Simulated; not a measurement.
The numbers below are computed, except where a source is named.
Problem. The mean radii <r> (bohr) of the occupied orbitals of an atom or ion are listed with their occupations. Code: a radial shooting solver on a logarithmic mesh with Libxc functionals. Model: scalar-relativistic Kohn-Sham, SCAN, spin-polarised, spherical densities, finite nucleus; meta-GGA in the generalised Kohn-Sham scheme; Fermi nuclear charge, rms radius of each element as measured or else 0.836 A^(1/3) + 0.57 fm.

| orbital | occ. | <r> |
|---|---|---|
| 1s down | 1 | 0.01220 |
| 1s up | 1 | 0.01220 |
| 2s up | 1 | 0.05111 |
| 2s down | 1 | 0.05111 |
| 2p up | 3 | 0.04870 |
| 2p down | 3 | 0.04870 |
| 3s up | 1 | 0.1317 |
| 3s down | 1 | 0.1315 |
| 3p up | 3 | 0.1374 |
| 3p down | 3 | 0.1372 |
| 3d up | 5 | 0.1255 |
| 3d down | 5 | 0.1253 |
| 4s up | 1 | 0.2747 |
| 4s down | 1 | 0.2752 |
| 4p up | 3 | 0.2944 |
| 4p down | 3 | 0.2952 |
| 4d up | 5 | 0.2977 |
| 4d down | 5 | 0.2987 |
| 4f up | 7 | 0.2776 |

Name the element and its charge. Open shells, if any, are filled with parallel spins first.

Solution. Z = 99, einsteinium, charge +46: Es46+ in [Kr] 4d10 4f7. The 1s radius gives Z: for a bare nucleus <r> = (2 gamma + 1)/(2Z) with gamma = sqrt(1 - (Z/c)^2), 0.01203 bohr for Z = 99, and screening makes it slightly larger (0.01220 here). The occupations add up to 53, and the charge is Z minus that.

The calculation behind this took 0.26 s of wall time on one thread (processor not recorded).
